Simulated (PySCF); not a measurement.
## What moves σ(N)?

GIAO PBE0/pcSseg-1 on PBE0-D3(BJ)/def2-SVP geometries (PySCF 2.14.0 with density-fitted response routines, gas phase, non-relativistic):

```tsv
SMILES	IAO charge (e) of N	σ(N) (ppm)
CB(C)c1cc[n+]([GaH3-])cc1	-0.167	-45.0
[GaH3-][n+]1ccc(Br)cc1	-0.177	-30.1
[GaH3-][n+]1ccc(C2CC2)cc1	-0.185	-23.1
FB(F)c1cc[n+]([GaH3-])cc1	-0.161	-50.6
CC(=S)c1cc[n+]([GaH3-])cc1	-0.166	-44.7
[SiH3]Cc1cc[n+]([GaH3-])cc1	-0.184	-23.6
C=Cc1cc[n+]([GaH3-])cc1	-0.179	-31.2
O=COc1cc[n+]([GaH3-])cc1	-0.182	-28.3
COc1cc[n+]([GaH3-])cc1	-0.198	-10.1
CC(=O)c1cc[n+]([GaH3-])cc1	-0.166	-46.8
[GaH3-][n+]1ccc([O][GeH3])cc1	-0.200	-8.4
```

Problem. Fit σ(N) as a line in the IAO charge of N. How well does it hold?

Solution. σ = -229.5 − 1110.6 x, with x in e; correlation -1.00, rms deviation 1.3 ppm, largest 2.8 ppm at `[GaH3-][n+]1ccc(Br)cc1`. A charge says how many electrons sit at the atom, not how easily they circulate, so such a line holds only within like compounds.

Problem. A further member, `FC(F)(F)c1cc[n+]([GaH3-])cc1`, has x = -0.165. What does the line predict, and what does the calculation give?

Solution. The line gives -46.3 ppm; the calculation -45.8 ppm, a difference of 0.5 ppm, within the usual scatter of the fit.

Spin–orbit effects of the fourth-row atoms are absent.

Time and hardware: 12 timed runs behind this (PBE0/pcSseg-1 NMR shielding; inputs of 15 to 23 atoms) took 43 s to 1.9 min of wall time each (median 65 s), on one thread of various Arm Neoverse processors. The hosts were shared with other jobs.
